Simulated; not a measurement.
Consider the germylene formation by 1,1-elimination: `CC#[C][GeH2][OH]` → `[GeH2]` + `CC#CO`.

Calculated with an electronic-structure code (gas phase, PBE0-D4/def2-TZVP geometries, no zero-point term in ΔE). CCSD(T)/CBS adds triple-zeta CCSD(T) − MP2 to the extrapolated MP2 energy (def2 sets, frozen cores). Functionals use def2-TZVPP. B3LYP here is the variant with VWN-RPA as its local correlation; programs differ in this. For Ge outer-core shells are correlated without core-valence functions, which leaves a few kJ/mol of doubt a bond. Scalar relativity is left out up to krypton. One conformer a species, not always the lowest.

`CC#[C][GeH2][OH]`:

```xyz
11

C     2.371    0.299    0.750
C     0.962    0.193    0.435
C    -0.214    0.110    0.172
Ge   -2.055   -0.042   -0.248
O    -2.233   -0.526   -1.951
H     2.514    0.556    1.803
H     2.885   -0.646    0.561
H     2.849    1.074    0.145
H    -2.764    1.311   -0.150
H    -2.689   -1.100    0.672
H    -1.626   -1.230   -2.189
```

`[GeH2]`:

Z-matrix (Å, degrees):
```
Ge
H 1 1.595
H 1 1.594 2 90.6
```

`CC#CO`:

```xyz
8

C    -1.194    0.599    0.438
C     0.027    0.020   -0.097
C     1.034   -0.459   -0.536
O     2.115   -0.945   -1.091
H    -1.686   -0.089    1.130
H    -0.998    1.531    0.973
H    -1.901    0.818   -0.366
H     2.603   -1.475   -0.451
```

```tsv
level	ΔE (kJ/mol)	difference from CCSD(T)/CBS
PBE-D4	293.2	-31.4
PBE0-D4	306.7	-17.9
B3LYP-D4	292.6	-32.0
ωB97X-V	316.5	-8.1
ωB97M-V	304.0	-20.6
B2PLYP	311.5	-13.1
PBE	286.2	-38.4
r2SCAN	322.1	-2.5
PBE0	300.5	-24.1
B3LYP	281.3	-43.3
SCS-MP2/def2-TZVPP	341.2	16.6
CCSD/def2-TZVPP	325.4	0.8
CCSD(T)/def2-TZVPP	331.2	6.6
HF/def2-QZVPP	299.0	-25.6
HF/CBS(def2)	298.9	-25.7
CCSD/CBS(def2)	318.9	-5.7
CCSD(T)/CBS	324.6	0
```

Largest T1 diagnostic among the species: 0.012.

From PBE to PBE0 (25 % exact exchange), in def2-TZVPP and without D4, ΔE moves by +14.3 kJ/mol. In def2-TZVPP, CCSD(T) changes the Hartree–Fock value by +31.6 kJ/mol (the triples alone add +5.7 kJ/mol) and MP2 changes it by +56.2 kJ/mol.

CCSD(T)/CBS has its own doubt, a few kJ/mol and more with outer-core shells, so smaller differences from it don't rank the levels.

Wall-clock times of runs on species here (3 to 11 atoms): PBE-D4/def2-TZVPP single point (3 runs), 0.6 to 2.1 s each on 2 to 4 threads; B3LYP-D4/def2-TZVPP single point (3 runs), 0.7 to 4.1 s each on 2 to 4 threads; wB97X-V/def2-TZVPP single point (3 runs), 1.4 to 7 s each on 2 to 4 threads; CCSD(T)/def2-QZVPP single point, 6.5 s on 2 threads; MP2/def2-QZVPP single point (2 runs), 11 to 23 s each on 2 to 4 threads; PBE0-D4/def2-TZVP vibrational analysis (2 runs), 3 to 55 s each on 2 threads. They ran on Arm Neoverse V2 or Intel Xeon Platinum 8488C (where recorded). Some hosts were shared, so the times are rough. The program was a development build.
